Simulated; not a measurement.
Reaction (isomerisation): `BB(C)C` → `BCCB`

Computed with an electronic-structure code on PBE0-D4/def2-TZVP structures; ΔE is electronic, products minus reactants. CCSD(T)/CBS adds triple-zeta CCSD(T) − MP2 to the extrapolated MP2 energy (def2 sets, frozen cores). Functionals use def2-TZVPP. Each species was taken in one conformer, which may not be the lowest.

`BB(C)C`:

Z-matrix (Å, degrees):
```
C
B 1 1.574
H 1 1.092 2 116.2
H 1 1.101 2 105.3 3 -117.4
H 1 1.094 2 112.9 3 127.4
C 2 1.574 1 117.9 3 -157.0
B 2 1.652 1 121.0 3 23.0
H 6 1.101 2 105.3 1 85.5
H 6 1.092 2 116.2 1 -157.1
H 6 1.094 2 112.8 1 -29.7
H 7 1.202 2 122.3 1 86.1
H 7 1.202 2 122.3 1 -93.9
```

`BCCB`:

Z-matrix (Å, degrees):
```
C
C 1 1.584
B 1 1.985 2 49.5
B 1 1.537 2 79.0 3 -135.7
H 1 1.083 2 110.3 3 103.5
H 1 1.109 2 113.1 3 -22.4
H 2 1.108 1 113.1 3 113.3
H 2 1.083 1 110.3 3 -120.8
H 3 1.194 1 108.6 2 113.4
H 3 1.196 1 109.1 2 -112.5
H 4 1.196 1 119.1 2 92.1
H 4 1.194 1 119.5 2 -91.0
```

```
             level  ΔE (kcal/mol)
               PBE            7.4
            revPBE            9.9
              BLYP           13.3
             BHLYP           13.4
RPA@PBE/def2-TZVPP            7.7
      MP2/def2-SVP            5.1
     CCSD/def2-SVP            9.9
SCS-MP2/def2-TZVPP            7.4
```

**Question.** What does CCSD(T)/CBS give? (Estimate.)

**Answer.** The calculation gave: +7.9 kcal/mol. The listed levels differ from it by -0.5, 2.0, 5.4, 5.5, -0.2, -2.8, 2.0, -0.5 kcal/mol.

Largest T1 diagnostic among the species: 0.011.

The D4 term adds −0.8 kcal/mol with B3LYP and −0.3 kcal/mol with PBE0; it sums over pairs of atoms, weighted by their polarisabilities, and B3LYP, whose exchange is more repulsive, gets the larger term. In def2-TZVPP, CCSD(T) changes the Hartree–Fock value by −11.2 kcal/mol (the triples alone add −2.1 kcal/mol) and MP2 changes it by −14.6 kcal/mol. Leaving LDA and LC-ωPBE aside and taking each functional with its dispersion term where it has one, the values, not all of them listed here, spread over 6.8 kcal/mol, from PBE-QIDH to BHLYP-D4. LDA lies −6.6 kcal/mol from PBE without D4.

B3LYP here is the variant with VWN-RPA as its local correlation; programs differ in this.

CCSD(T)/CBS has its own doubt, a few kJ/mol and more with outer-core shells, so smaller differences from it don't rank the levels.

Wall times of runs on species here (12 atoms): LC-wPBE/def2-TZVPP single point (2 runs), 2.6 to 3.4 s each; BHLYP-D4/def2-TZVPP single point (2 runs), 2.6 to 3.6 s each; PBE0-D4/def2-TZVPP single point (2 runs), 2.7 to 3.6 s each; PBE0-D4/def2-TZVP relaxation (2 runs), 22 to 46 s each; PBE0-D4/def2-TZVP vibrational analysis (2 runs), 2.4 to 3.3 min each; CCSD(T)/def2-TZVPP single point (2 runs), 5.7 to 7.6 min each. They ran on 2 threads of Arm Neoverse V1 or Arm Neoverse V2. The hosts were shared, so the times are rough. The program was a development build.
